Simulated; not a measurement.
The same substitution along the group B, Al, Ga, In.

Program: an electronic-structure code. Geometries: PBE0-D4/def2-TZVP. ΔE: electronic, gas phase. CCSD(T)/CBS adds triple-zeta CCSD(T) − MP2 to the extrapolated MP2 energy (def2 sets, frozen cores). This one scheme is used for every species. Functionals use def2-TZVPP. def2 core potentials past Kr. For Ga, In outer-core shells are correlated without core-valence functions, which leaves a few kJ/mol of doubt a bond. Scalar relativity is left out up to krypton. One conformer a species, not always the lowest.

```tsv
reaction	revPBE-D4 (kJ/mol)	RPA@PBE/def2-TZVPP (kJ/mol)	CCSD/CBS(def2) (kJ/mol)
`CB(Cl)Cl` + `OB(F)F` → `COB(F)F` + `ClBCl`	107	95	108
`[CH3][Al]([Cl])[Cl]` + `[OH][Al]([F])[F]` → `C[O][Al]([F])[F]` + `[Cl][AlH][Cl]`	110	100	112
`[CH3][Ga]([Cl])[Cl]` + `[OH][Ga]([F])[F]` → `C[O][Ga]([F])[F]` + `[Cl][GaH][Cl]`	102	99	110
`[CH3][In]([Cl])[Cl]` + `[OH][In]([F])[F]` → `C[O][In]([F])[F]` + `[Cl][InH][Cl]`	93	93	101
```

Task: Give the CCSD(T)/CBS values in the same order. (Best estimate.)

Result: Computed: 109, 114, 111, 103 kJ/mol.

Largest T1 diagnostic: 0.018, for `[OH][In]([F])[F]`.

Wall times of runs on species here (4 to 8 atoms): revPBE-D4/def2-TZVPP single point (16 runs), 0.65 to 4.7 s each; PBE0-D4/def2-TZVP vibrational analysis (16 runs), 11 s to 5.2 min each. They ran on 2 to 4 threads of various AMD EPYC, Arm Neoverse and Intel Xeon processors (where recorded). Some hosts were shared, so the times are rough. The program was a development build.
